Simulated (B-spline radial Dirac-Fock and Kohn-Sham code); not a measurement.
**Scattering functions of Th¹¹⁺**

System: thorium as Th¹¹⁺, [Xe] 4f14 5d10 6s1.

The computed values come from a radial finite-basis atomic code: Dirac-Fock densities. f₀ is the Fourier transform of the spherical electron density, S the Waller-Hartree incoherent function, and s = sin θ/λ.

```tsv
s (Å⁻¹)	f₀	S
0	79.000	0.000
0.05	78.599	0.381
0.06	78.424	0.544
0.07	78.219	0.734
0.09	77.718	1.189
0.11	77.104	1.732
0.14	75.984	2.680
0.17	74.650	3.745
0.21	72.593	5.274
0.27	69.067	7.647
0.33	65.242	10.001
0.41	60.062	13.061
0.51	53.967	16.768
0.64	47.188	21.363
0.8	40.644	26.578
0.99	34.703	31.912
1.24	28.554	37.382
1.54	22.786	42.529
1.92	17.860	48.012
2.39	14.547	53.717
2.97	12.098	59.105
3.7	9.418	63.629
4.61	6.843	67.296
```

f₀ starts at the number of electrons, 79, and has fallen to half at s ≈ 0.84 Å⁻¹. The sum of ⟨r²⟩ over the electrons is 21.90 bohr².
